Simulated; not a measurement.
The multiplicity was assumed; other spin states weren't computed. def2 core potentials replace the inner electrons of Ru.

Z-matrix (Å, degrees):
```
Ru
B 1 2.2501
B 2 1.5588 1 70.16
B 2 1.5592 3 138.00 1 19.98
B 4 1.5609 2 138.82 3 -17.77
B 5 1.5573 4 138.16 2 -20.86
B 3 1.5612 2 138.83 4 16.70
B 7 1.5570 3 138.23 2 21.31
B 6 1.5622 5 138.80 4 10.80
B 9 1.5564 6 138.54 5 22.34
```
Charge -1, spin multiplicity 1.

Q: What total energy and HOMO does r2SCAN-D4/def2-SVPD // PBE-D3(BJ)/def2-SVP run with an electronic-structure code give?

A: 
- total energy: -318.2422 Ha
- HOMO: -1.77 eV
